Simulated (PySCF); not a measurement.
Gas-phase reaction: GaCl2 + H2O → GaH2Cl + ClO

Energies from PySCF, thermal terms from the rigid-rotor harmonic-oscillator model, ideal gas at 1 bar. † marks an energy on the PBE0/def2-TZVP geometry and frequencies; other levels use their own. 6-31G* has spherical d functions here. Open shells (unrestricted): GaCl2 (multiplicity 2), ClO (multiplicity 2, electronic degeneracy 4); the rest are closed-shell singlets. Spin-orbit splitting is ignored; it lowers the true energy and changes the entropy of ClO. B3LYP is the form with VWN-RPA correlation. Ga: all electrons, no relativistic terms. GaCl2, GaH2Cl: computed as isolated molecules; such fragments, hydroxides, amides, oligomers or adducts are transient or little studied in the gas. The harmonic model lacks anharmonicity and excited electronic states, which grow with temperature; levels with a mode under 35 cm⁻¹ are left out. Soft modes under 120 cm⁻¹ make the harmonic entropy rough for GaCl2.

```csv
level,"ΔE electronic, kJ","ΔH°(298 K), kJ","ΔS°(298 K), J/K","ΔG°(1600 K), kJ"
B3LYP/6-31G*,407,386,-1,380
BLYP/def2-TZVP†,408,387,0,380
M06-2X/def2-TZVP†,467,445,0,439
PBE/def2-SVP,424,403,-1,397
PBE0/def2-SVP†,446,425,0,418
PBE0/def2-TZVP,431,410,0,403
r2SCAN/def2-TZVP†,427,405,0,399
LDA/def2-TZVP†,430,408,0,402
ωB97M-V/def2-TZVP†,433,412,0,405
ωB97X-V/def2-TZVP†,417,396,0,389
```
ΔH° is lowest at B3LYP/6-31G* and highest at M06-2X/def2-TZVP†. No reference value is set beside these.
